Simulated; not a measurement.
Coulomb parameter of the 6d shell of neutral seaborgium in the model configuration [Rn] 5f14 6d5 7s1, as a second difference U = [E(n + 0.25) + E(n - 0.25) - 2 E(n)] / (0.25)^2 with all orbitals relaxed. "Bare": the charge of the atom changes with n. "Screened": the 7s shell takes up the change at fixed total charge, which measures U(6d,6d) + U(7s,7s) - 2 U(6d,7s). Method: Dirac Kohn-Sham, LDA (Slater exchange, Perdew-Wang correlation), spin-unpolarised, spherical densities, finite nucleus; open shells are shared between the two j in proportion to 2j + 1; Fermi nuclear charge, rms radius 5.97 fm (estimated from 0.836 A^(1/3) + 0.57 fm); computed with a radial shooting solver on a logarithmic mesh with Libxc functionals.

case                      configuration  E - E(n) (eV)
start                 [Rn] 5f14 6d5 7s1          0.000
bare +0.25         [Rn] 5f14 6d5.25 7s1         -0.652
bare -0.25         [Rn] 5f14 6d4.75 7s1          1.077
screened +0.25  [Rn] 5f14 6d5.25 7s0.75          0.838
screened -0.25  [Rn] 5f14 6d4.75 7s1.25         -0.825

U(bare) = 6.800 eV, U(screened by 7s) = 0.214 eV. The step up makes a negative ion, whose loosely bound charge lowers the bare value.

Cost: 5 timed runs behind this took 0.28 to 0.31 s of wall time each (median 0.29 s), on one thread (processor not recorded).
